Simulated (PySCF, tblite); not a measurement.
Species: C5H5F3Si.
SMILES: `FC(F)(F)C1=C[SiH2]C=C1`

Theory: PBE0/def2-SVPD in PySCF (dipole) on a GFN2-xTB geometry, gas phase.

Masses are those of the commonest isotopes; rigid-rotor values at the optimised geometry. 

Q: What are A, B and C (GHz)?

A: Ia = 168.15, Ib = 581.62, Ic = 655.86 u·Å²; 505379 MHz·u·Å²/I gives 3006, 868.9 and 770.6 MHz, that is A = 3.0055, B = 0.8689, C = 0.7706 GHz.

Q: Classify the top.

A: A near-prolate asymmetric top: κ = (2 × 868.9 − 3006 − 770.6)/(3006 − 770.6) = -0.91.

Q: Is it planar, by Δ = Ic − Ia − Ib?

A: Not planar: Δ = Ic − Ia − Ib = -93.91 u·Å². For a rigid frame Δ = −2 Σ m c², so Σ m c² = 46.96 u·Å² lies off the ab plane: 3.03 from hydrogen and 43.92 from heavier atoms. The atom farthest from that plane is 1.23 Å away.

Q: Give the other two planar moments, Paa and Pbb, and the rms extents of the mass along the axes.

A: Paa = Σ m a² = (Ib + Ic − Ia)/2 = 534.67 and Pbb = Σ m b² = (Ia + Ic − Ib)/2 = 121.19 u·Å². With the mass M = 150.01 u, the rms extents √(P/M) along a, b and c are 1.89, 0.90, 0.56 Å.

Q: Give the coordinates in the principal-axis frame, origin at the centre of mass.

A: The sense of each axis is arbitrary; atoms in the order of the calculation.
```json
{"atom": "F1", "mass (u)": "18.998", "a (Å)": "1.964", "b (Å)": "0.546", "c (Å)": "-1.083"}
{"atom": "C2", "mass (u)": "12.000", "a (Å)": "1.434", "b (Å)": "-0.058", "c (Å)": "0.000"}
{"atom": "F3", "mass (u)": "18.998", "a (Å)": "1.965", "b (Å)": "0.571", "c (Å)": "1.067"}
{"atom": "F4", "mass (u)": "18.998", "a (Å)": "1.927", "b (Å)": "-1.305", "c (Å)": "0.014"}
{"atom": "C5", "mass (u)": "12.000", "a (Å)": "-0.063", "b (Å)": "-0.010", "c (Å)": "0.001"}
{"atom": "C6", "mass (u)": "12.000", "a (Å)": "-0.857", "b (Å)": "-1.086", "c (Å)": "0.002"}
{"atom": "Si7", "mass (u)": "27.977", "a (Å)": "-2.659", "b (Å)": "-0.504", "c (Å)": "-0.001"}
{"atom": "C8", "mass (u)": "12.000", "a (Å)": "-2.046", "b (Å)": "1.282", "c (Å)": "0.002"}
{"atom": "C9", "mass (u)": "12.000", "a (Å)": "-0.710", "b (Å)": "1.300", "c (Å)": "0.000"}
{"atom": "H10", "mass (u)": "1.008", "a (Å)": "-0.464", "b (Å)": "-2.088", "c (Å)": "0.004"}
{"atom": "H11", "mass (u)": "1.008", "a (Å)": "-3.348", "b (Å)": "-0.881", "c (Å)": "-1.233"}
{"atom": "H12", "mass (u)": "1.008", "a (Å)": "-3.359", "b (Å)": "-0.890", "c (Å)": "1.221"}
{"atom": "H13", "mass (u)": "1.008", "a (Å)": "-2.625", "b (Å)": "2.190", "c (Å)": "0.002"}
{"atom": "H14", "mass (u)": "1.008", "a (Å)": "-0.099", "b (Å)": "2.191", "c (Å)": "-0.002"}
```

Q: Where do the levels up to J = 5 lie, in cm⁻¹?

A: Above 0(0,0):
J = 1: 1(0,1) 0.0547, 1(1,1) 0.1260, 1(1,0) 0.1292
J = 2: 2(0,2) 0.1640, 2(1,2) 0.2321, 2(1,1) 0.2419, 2(2,1) 0.4557, 2(2,0) 0.4558
J = 3: 3(0,3) 0.3276, 3(1,3) 0.3911, 3(1,2) 0.4108, 3(2,2) 0.6198, 3(2,1) 0.6203, 3(3,1) 0.9844, 3(3,0) 0.9844
J = 4: 4(0,4) 0.5452, 4(1,4) 0.6031, 4(1,3) 0.6359, 4(2,3) 0.8384, 4(2,2) 0.8401, 4(3,2) 1.2033, 4(3,1) 1.2034, 4(4,1) 1.7135, 4(4,0) 1.7135
J = 5: 5(0,5) 0.8165, 5(1,5) 0.8679, 5(1,4) 0.9170, 5(2,4) 1.1116, 5(2,3) 1.1154, 5(3,3) 1.4771, 5(3,2) 1.4772, 5(4,2) 1.9872, 5(4,1) 1.9872, 5(5,1) 2.6432, 5(5,0) 2.6432
The levels of one J sum to (2J + 1)J(J + 1)(A + B + C)/3.

Q: Which lines would a microwave search look for?

A: The dipole components are |μa| = 2.82 D, |μb| = 0.04 D, |μc| = 0.00 D; the mirror of this Cs structure is the ab plane, so μc vanishes by symmetry and there are no c-type lines. The squared components, which scale the intensities, stand as 1.00 : 0.00 (a : b). Some lines, for components of 0.1 D or more:

```csv
type,branch,"J(Ka,Kc)",MHz,lower level (cm⁻¹)
a,R,"1(0,1) ← 0(0,0)",1639,0.000
a,R,"2(1,2) ← 1(1,1)",3181,0.126
a,R,"2(0,2) ← 1(0,1)",3276,0.055
a,R,"2(1,1) ← 1(1,0)",3377,0.129
```

Q: Estimate the classical rotational partition function at 50 K, 200 K and 500 K.

A: Point group Cs, symmetry number σ = 1; q = (√π/σ)·√((kT/h)³/(ABC)), k/h = 20836.6 MHz/K: 42000 at 50 K, 336000 at 200 K, 1330000 at 500 K.

Its GFN2-xTB frequencies are all real (lowest 25 cm⁻¹). Constants of a rigid frame at the computed geometry: no zero-point averaging, no centrifugal distortion.

Time: 2.4 min wall, 1.9 min CPU (with the writing of density and orbital grids); peak memory 0.89 GiB. Hardware: an AMD EPYC with one thread, shared host. This is the PBE0/def2-SVPD job that gave the dipole, with the excitations it also computed.

The values belong to the conformer `[F:1][C:2]([F:3])([F:4])[C:5]1=[CH:6][SiH2:7][CH:8]=[CH:9]1`: F1–C2–C5–C6 120°.
